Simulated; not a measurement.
All-electron atom: the sulfur ion S11+ in [He] 2s2 3s1 (not the ground configuration).

Method: Dirac Kohn-Sham, AM05, spin-unpolarised, spherical densities, point nucleus; computed with a radial shooting solver on a logarithmic mesh with Libxc functionals.

Energy parts (hartree):
part                      energy
total                 -304.83414
kinetic                306.66418
electron-nucleus      -640.74241
Hartree                 41.47562
exchange-correlation   -12.23153

Orbitals (lengths in bohr, moments of r in powers of bohr):
orbital  occ.  eigenvalue (hartree)    <r^2>  small-component weight
1s1/2       2             -107.3275  0.01246                3.25e-03
2s1/2       2             -21.86901   0.2015                6.75e-04
3s1/2       1              -8.67303    1.131                2.56e-04

The highest occupied level is 3s1/2 at -236.01 eV. The density falls to 0.001 e/bohr^3 at r = 1.93 bohr.

Time and hardware: the run behind this took 0.04 s (wall time) on one thread (processor not recorded).
